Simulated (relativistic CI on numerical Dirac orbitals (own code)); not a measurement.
Electric-dipole transitions in Ac23+

Calculated at this level of theory: Dirac-Coulomb-Breit CI, separate exchange-only KLI orbitals for each configuration, a model potential for QED, unscaled Slater integrals (own radial code, finite nucleus).

Configuration list (outside the closed core [Kr] 4d10): 4f14 5s2 5p4, 4f14 5s 5p5, 4f14 5s2 5p3 5d, 4f14 5p6, 4f14 5s 5p4 5d, 4f14 5s2 5p3 5f, 4f13 5s2 5p5, 4f14 5s 5p4 5f, 4f14 5s2 5p3 5g, 4f14 5p5 5d, 4f14 5s2 5p3 6s. Double excitations out of closed p, d and f shells are left out; levels of such configurations are missing from the list, as are those of other unlisted configurations, and high levels can miss mixing partners.

| λ vac (nm) | Lower | Upper | A (s⁻¹) | gf | Branching (%) |
| --- | --- | --- | --- | --- | --- |
| 7.9533 | 4f14 5s2 5p4 3P_2 [1] | 4f14 5s2 5p3 5d 3S°_1 [30] | 1.31e+12 | 3.72e+00 | 99.1 |
| 7.9704 | 4f14 5s2 5p4 3P_2 [1] | 4f14 5s2 5p3 5d 3P°_2 [29] | 1.29e+12 | 6.14e+00 | 99.5 |
| 7.9776 | 4f14 5s2 5p4 3P_2 [1] | 4f14 5s2 5p3 5d 3D°_3 [28] | 1.25e+12 | 8.38e+00 | 99.8 |
| 8.0337 | 4f14 5s2 5p4 1S_0 [2] | 4f14 5s2 5p3 5d 3D°_1 [32] | 1.20e+12 | 3.49e+00 | 93.9 |
| 8.0894 | 4f14 5s2 5p4 1D_2 [4] | 4f14 5s2 5p3 5d 1F°_3 [54] | 1.10e+12 | 7.58e+00 | 100.0 |
| 9.2935 | 4f14 5s2 5p3 5d 3F°_2 [5] | 4f14 5s2 5p3 5f 3F_3 [80] | 5.49e+11 | 4.98e+00 | 52.8 |
| 9.7460 | 4f14 5s2 5p3 5d 3G°_4 [20] | 4f14 5s2 5p3 5f 1H_5 [120] | 4.72e+11 | 7.40e+00 | 85.3 |
| 9.7620 | 4f14 5s2 5p3 5d 3F°_4 [10] | 4f14 5s 5p4 5d 3F_4 [83] | 4.23e+11 | 5.44e+00 | 43.1 |
| 9.8699 | 4f14 5s2 5p3 5d 3F°_3 [8] | 4f14 5s 5p4 5d 3F_4 [70] | 3.09e+11 | 4.06e+00 | 93.3 |
| 10.069 | 4f14 5s2 5p4 1D_2 [4] | 4f14 5s 5p5 3P°_1 [39] | 7.71e+11 | 3.51e+00 | 97.6 |
| 10.185 | 4f14 5s2 5p3 5d 3F°_4 [10] | 4f14 5s2 5p3 5f 3G_5 [75] | 6.36e+11 | 1.09e+01 | 99.4 |
| 10.267 | 4f14 5s2 5p3 5d 5D°_4 [23] | 4f14 5s2 5p3 5f 5F_5 [113] | 5.65e+11 | 9.82e+00 | 98.1 |
| 10.354 | 4f14 5s2 5p3 5d 3G°_5 [27] | 4f14 5s2 5p3 5f 3H_6 [126] | 4.88e+11 | 1.02e+01 | 100.0 |
| 10.408 | 4f14 5s2 5p4 3P_1 [3] | 4f14 5s2 5p3 5d 1D°_2 [37] | 5.26e+11 | 4.27e+00 | 57.5 |
| 10.500 | 4f14 5s2 5p3 5d 3D°_3 [12] | 4f14 5s 5p4 5d 3F_4 [83] | 4.42e+11 | 6.58e+00 | 45.1 |
| 10.548 | 4f14 5s 5p5 3P°_2 [14] | 4f14 5s 5p4 5d 3D_3 [86] | 4.80e+11 | 5.60e+00 | 46.1 |
| 10.650 | 4f14 5s2 5p4 1D_2 [4] | 4f14 5s2 5p3 5d 1D°_2 [37] | 3.75e+11 | 3.19e+00 | 41.1 |
| 10.661 | 4f14 5s2 5p4 3P_2 [1] | 4f14 5s 5p5 3P°_2 [14] | 2.60e+11 | 2.22e+00 | 96.1 |
| 10.877 | 4f14 5s2 5p4 1D_2 [4] | 4f14 5s2 5p3 5d 1F°_3 [36] | 4.77e+11 | 5.92e+00 | 91.8 |
| 11.145 | 4f14 5s2 5p4 3P_2 [1] | 4f14 5s2 5p3 5d 3D°_3 [12] | 3.52e+11 | 4.59e+00 | 100.0 |

Terms are leading LS components. Brackets give the number of a level in order of energy, since labels repeat. The list gives strong lines, with weight on those to low levels, without lines whose two gauges differ by over a factor of 2.5, among the lowest 200 of 278 levels, so that lines to higher ones, which can be the strongest, are missing. Levels whose partners in the same complex of configurations lie outside the list can be far off, and so can their lines. Rates are taken at the computed energies, electric ones in the length gauge.

At this charge energies of transitions that change n are usually good to better than 1 %, and those within a shell (Δn = 0) to a few per cent.

LS names give the leading component of a level, which can be under half, so a name can repeat, a term be missing and a line seem to break the LS rules.

Run time: the calculation behind this took 1.3 s on one thread of Intel Xeon Platinum 8375C (Ice Lake). The host was shared with other jobs.
